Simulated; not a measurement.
`C=C(C)CC(C)C` → `CC/C=C(\C)CC`  (isomerisation)

Calculated with an electronic-structure code (gas phase, PBE0-D4/def2-TZVP geometries, no zero-point term in ΔE). CCSD(T)/CBS adds triple-zeta CCSD(T) − MP2 to the extrapolated MP2 energy (def2 sets, frozen cores). DFT in def2-TZVPP. HSE06 is defined as in plane-wave codes. One conformer a species, not always the lowest.

`C=C(C)CC(C)C`:

```xyz
21

C    -0.375   -2.141   -1.088
C    -0.399   -0.815   -1.169
C     0.053   -0.089   -2.396
C    -0.886    0.031   -0.020
C     0.117    0.168    1.132
C    -0.490    0.990    2.259
C     1.442    0.760    0.679
H    -0.006   -2.754   -1.903
H    -0.727   -2.661   -0.202
H     0.833    0.642   -2.158
H     0.438   -0.773   -3.154
H    -0.777    0.477   -2.832
H    -1.810   -0.398    0.380
H    -1.140    1.034   -0.383
H     0.312   -0.844    1.508
H    -1.429    0.555    2.611
H     0.192    1.057    3.111
H    -0.701    2.011    1.923
H     2.134    0.851    1.520
H     1.922    0.137   -0.079
H     1.299    1.761    0.259
```

`CC/C=C(\C)CC`:

Cartesian coordinates in Å:
```
C -2.731 -1.076 0.250
C -1.727 -0.860 -0.877
C -0.318 -0.875 -0.384
C 0.574 0.117 -0.377
C 0.317 1.489 -0.918
C 1.945 -0.103 0.200
C 2.230 0.731 1.445
H -2.533 -2.014 0.777
H -3.754 -1.117 -0.131
H -2.672 -0.268 0.983
H -1.954 0.075 -1.394
H -1.852 -1.657 -1.620
H 0.000 -1.826 0.044
H 0.368 2.241 -0.124
H -0.656 1.583 -1.397
H 1.084 1.759 -1.652
H 2.065 -1.163 0.438
H 2.697 0.134 -0.564
H 2.196 1.802 1.234
H 3.223 0.508 1.842
H 1.498 0.520 2.228
```

```csv
level,ΔE (kJ/mol)
HSE06-D4,-5.2
PBE-QIDH,-3.5
LC-ωPBE,-4.8
HF/CBS(def2),-5.8
```

Question: What does CCSD(T)/CBS give? (Estimate.)

Answer: The calculation gave: +0.7 kJ/mol. The listed levels differ from it by -5.9, -4.2, -5.5, -6.5 kJ/mol.

Largest T1 diagnostic among the species: 0.009.

From BLYP to BHLYP (50 % exact exchange), in def2-TZVPP and without D4, ΔE moves by +4.1 kJ/mol. Leaving LDA and LC-ωPBE aside and taking each functional with its dispersion term where it has one, the values, not all of them listed here, spread over 6.1 kJ/mol, from PBE-D4 to ωB97M-V. LDA lies +4.6 kJ/mol from PBE without D4. The D4 term adds +4.7 kJ/mol with B3LYP and +2.6 kJ/mol with PBE0; it sums over pairs of atoms, weighted by their polarisabilities, and B3LYP, whose exchange is more repulsive, gets the larger term.

CCSD(T)/CBS has its own doubt, a few kJ/mol and more with outer-core shells, so smaller differences from it don't rank the levels.

B3LYP here is the variant with VWN-RPA as its local correlation; programs differ in this.

Wall-clock times of runs on species here (21 atoms): PBE-D4/def2-TZVPP single point (2 runs), 2.8 to 4.5 s each; PBE0-D4/def2-TZVPP single point (2 runs), 2.5 to 6 s each; LC-wPBE/def2-TZVPP single point (2 runs), 3.4 to 5.5 s each; wB97M-V/def2-TZVPP single point (2 runs), 6 to 10 s each; CCSD(T)/def2-TZVPP single point (2 runs), 18 to 30 s each; PBE0-D4/def2-TZVP relaxation (2 runs), 35 to 65 s each. They ran on one NVIDIA H100 GPU, with 2 threads of AMD EPYC 7R13. The hosts and some GPUs were shared with other jobs. The program was a development build.
